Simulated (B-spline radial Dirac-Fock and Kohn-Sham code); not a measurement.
## What relativity does to the binding energies of Np⁴⁴⁺

System: neptunium as Np⁴⁴⁺ in the configuration 1s2 2s2 2p6 3s2 3p6 3d10 4s2 4p6 4d10 4f3.

Both columns are ΔSCF binding energies of the configuration average from an atomic code on a B-spline grid: non-relativistic Hartree-Fock with a point nucleus, and Dirac-Fock with a finite nucleus and the Coulomb interaction alone, averaged over the two j levels with weights 2j+1.

```tsv
shell	Hartree-Fock (eV)	Dirac-Fock (eV)	shift (eV)	shift (%)
1s	105262.9	121380.8	+16117.85	+15.31
2s	20018.6	24487.0	+4468.40	+22.32
2p	19410.4	20963.7	+1553.31	+8.00
3s	6501.7	7684.5	+1182.76	+18.19
3p	6209.1	6675.6	+466.50	+7.51
3d	5672.1	5661.7	-10.48	-0.18
4s	2863.7	3244.5	+380.73	+13.29
4p	2725.5	2882.2	+156.76	+5.75
4d	2472.4	2482.5	+10.15	+0.41
4f	2167.1	2141.7	-25.44	-1.17
```

Relativity binds 1s, 2s, 2p, 3s, 3p, 4s, 4p, 4d more strongly, among those listed most of all 2s in relative terms, and 3d, 4f more weakly, because the contracted s and p shells screen the nucleus better.

Values without a named source are computed, but for edge energies of neutral atoms, which are taken from tables.
